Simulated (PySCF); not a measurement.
Calculation: PySCF 2.14.0 with PBE-D3(BJ)/def2-TZVP // B3LYP-D3(BJ)/def2-SVP. Gas-phase values, no solvent. Excitations are Tamm–Dancoff values on a coarser integration grid. The basis has no diffuse functions, so Rydberg states are missing or too high.

Reference species (SMILES): `c1c(ccc(c1)[SiH3])C(F)(F)F` (neutral, multiplicity 1).

```json
{
 "brightest of the four lowest singlets (TDA)": "5.74 eV",
 "HOMO–LUMO gap": "4.62 eV",
 "LUMO": "-2.26 eV"
}
```

Changed species: `FC(F)(F)c1ccccc1[SiH3]`.

**Question.** What does the change do to the brightest of the four lowest singlets (TDA), HOMO–LUMO gap and LUMO?

**Answer.** the brightest of the four lowest singlets (TDA) rises by 0.04 eV, to 5.78 eV; the HOMO–LUMO gap hardly moves; the LUMO increases by 0.07 eV, to -2.19 eV.
